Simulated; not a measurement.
PBE against PBE0 for ZrI4, multiplicity 1. Each level is taken at its own relaxed geometries (where no basis is named, def2-TZVP with def2 ECPs; DFT functionals carry a dispersion term only where D3 is named).

The structure compared is the lowest at PBE0 among those that both levels reach and that pass the checks made (modes over 15 cm⁻¹, clear bonding, no singlet with degenerate open orbitals and, where defined, T1 under 0.022 for singlets or 0.03 for open shells and <S²> within 0.1 of the pure value). Its geometry at PBE0:

```xyz
5

Zr     0.0000     0.0000     0.0000
I      2.1134    -0.6206    -1.5234
I      0.8027     0.3859     2.5257
I     -1.1412     2.2389    -0.9260
I     -1.7749    -2.0041    -0.0764
```
Charge 0, spin multiplicity 1.

| quantity | PBE | PBE0 | PBE − PBE0 |
|---|---|---|---|
| mean I–Zr bond (Å) | 2.694 | 2.678 | +0.016 |
| highest mode (cm⁻¹) | 252 | 261 | -9 |
| harmonic zero-point energy (kcal/mol) | 1.64 | 1.70 | -0.06 |

The ab initio and DFT runs are restricted. Only some starts were tried; other isomers or loose complexes may lie lower. Modes are matched by rank, not by symmetry. 

PBE0 is itself an approximate functional, so these are differences between two approximations. Differences are taken before rounding.
Like structures have the same bonds, angles within 12° and torsions within 30°; open shells and d-metal species must also agree within 0.045 Å and 12 % in the top mode, and such a diatomic may not be both longer by over 0.015 Å and stiffer by over 3 % at one level, to screen out the grossest mismatches of electronic state.
Bonds are judged by distance (1.2 times the sum of covalent radii, 1.32 for bridging hydrogen, 1.5 where pieces are held stiffly; atoms across a flat four-ring of two O, N, S or halogen bridges, and doubly bridged s-block atoms, are not joined).
